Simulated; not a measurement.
Basis sets compared for Ag(CO)(SeMe) (C₂H₃AgOSe). The state is a singlet with charge 0. Geometry PBE-D4/def2-SVP. The program on 4 threads of Arm Neoverse V1 on a shared host; times are rough, and most runs start from earlier orbitals.

```xyz
8

Ag   -0.6377    1.3713    0.3339
C    -0.2731    3.2850   -0.1354
O    -0.0392    4.3708   -0.4235
Se   -1.1197   -0.9201    0.9258
C     0.3227   -1.8768   -0.0459
H     0.2524   -1.7024   -1.1348
H     0.1755   -2.9545    0.1570
H     1.3191   -1.5733    0.3230
```

In the def2 sets Ag takes a core potential; there is no spin–orbit coupling.

Binding counts from free atoms (Ag doublet, C triplet, O triplet, Se triplet, H doublet) in the same basis, without a counterpoise term.

```
           level  functions  energy (Eh)  HOMO (eV)  LUMO (eV)  binding per atom (eV)  wall time
 PBE-D4/def2-SVP        120   -2700.8583      -4.74      -3.30                   3.98      1.1 s
PBE0-D4/def2-SVP        120   -2700.9110      -5.55      -2.53                   3.82      1.9 s
```

Estimate the rows for PBE-D4/def2-TZVP, PBE0-D4/def2-TZVP (with forces).


| level | functions | energy (Eh) | HOMO (eV) | LUMO (eV) | binding per atom (eV) | wall time |
| --- | --- | --- | --- | --- | --- | --- |
| PBE-D4/def2-TZVP | 199 | -2701.3692 | -4.86 | -3.37 | 3.95 | 2.3 s |
| PBE0-D4/def2-TZVP (with forces) | 199 | -2701.4194 | -5.67 | -2.55 | 3.79 | 4.4 s |
